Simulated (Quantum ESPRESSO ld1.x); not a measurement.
All-electron atom: Ra3+ in [Hg] 6p5. Calculated with ld1.x of Quantum ESPRESSO 7.5: Dirac Kohn-Sham, PW91, spin-unpolarised, spherical densities, point nucleus; open shells fill j = l - 1/2 first.

Normalised radial functions P(r) = r R(r) (large component), r in bohr:

r	5p3/2	5d3/2	6p3/2
0.0007729	0.0015	0.0000	0.0006
0.000907	0.0020	0.0000	0.0008
0.001056	0.0027	0.0001	0.0011
0.001229	0.0036	0.0001	0.0014
0.001431	0.0047	0.0001	0.0019
0.001679	0.0063	0.0002	0.0025
0.001955	0.0083	0.0002	0.0033
0.002276	0.0109	0.0003	0.0043
0.00265	0.0143	0.0004	0.0057
0.003109	0.0190	0.0006	0.0075
0.00362	0.0247	0.0009	0.0098
0.004214	0.0321	0.0013	0.0127
0.004906	0.0415	0.0019	0.0164
0.005757	0.0540	0.0027	0.0214
0.006702	0.0689	0.0039	0.0273
0.007802	0.0874	0.0057	0.0346
0.009083	0.1098	0.0082	0.0435
0.01066	0.1381	0.0119	0.0547
0.01241	0.1695	0.0171	0.0672
0.01445	0.2050	0.0243	0.0812
0.01682	0.2435	0.0345	0.0965
0.01958	0.2831	0.0484	0.1121
0.02298	0.3223	0.0684	0.1276
0.02675	0.3520	0.0937	0.1393
0.03114	0.3677	0.1265	0.1455
0.03625	0.3617	0.1675	0.1430
0.04254	0.3227	0.2196	0.1273
0.04952	0.2475	0.2759	0.0973
0.05765	0.1322	0.3348	0.0514
0.06712	-0.0185	0.3893	-0.0085
0.07876	-0.1989	0.4303	-0.0800
0.09169	-0.3623	0.4392	-0.1443
0.1067	-0.4793	0.4037	-0.1899
0.1243	-0.5091	0.3113	-0.2001
0.1458	-0.4118	0.1482	-0.1593
0.1698	-0.1920	-0.0587	-0.0700
0.1976	0.1173	-0.2871	0.0540
0.2301	0.4408	-0.4912	0.1809
0.27	0.6859	-0.6203	0.2718
0.3143	0.7305	-0.6115	0.2777
0.3659	0.5436	-0.4512	0.1872
0.426	0.1498	-0.1533	0.0155
0.4959	-0.3565	0.2310	-0.1898
0.582	-0.8645	0.6444	-0.3684
0.6775	-1.1943	0.9610	-0.4356
0.7887	-1.3044	1.1411	-0.3654
0.9182	-1.2011	1.1616	-0.1638
1.078	-0.9394	1.0336	0.1384
1.254	-0.6449	0.8237	0.4370
1.46	-0.3852	0.5886	0.6766
1.7	-0.1988	0.3763	0.8097
1.995	-0.0834	0.2066	0.8172
2.323	-0.0305	0.1020	0.7159
2.704	-0.0091	0.0433	0.5506
3.148	-0.0021	0.0155	0.3718
3.694	-0.0004	0.0043	0.2137
4.3	0.0000	0.0010	0.1089
5.006	0.0000	0.0002	0.0455
5.828	0.0000	0.0000	0.0154
6.839	0.0000	0.0000	0.0038
7.962	0.0000	0.0000	0.0008
9.269	0.0000	0.0000	0.0001

5p3/2: eigenvalue -173.28 eV, 3 radial nodes at r = 0.0660, 0.187, 0.446 bohr, <r> = 0.849 bohr, 90 % of the charge inside 1.21 bohr. 5d3/2: eigenvalue -96.248 eV, 2 radial nodes at r = 0.163, 0.454 bohr, <r> = 0.977 bohr, 90 % of the charge inside 1.43 bohr. 6p3/2: eigenvalue -37.257 eV, 4 radial nodes at r = 0.0658, 0.186, 0.431, 1.00 bohr, <r> = 2.06 bohr, 90 % of the charge inside 2.95 bohr.

Time and hardware: the calculation behind this needed 0.92 s of wall time on one thread (processor not recorded).
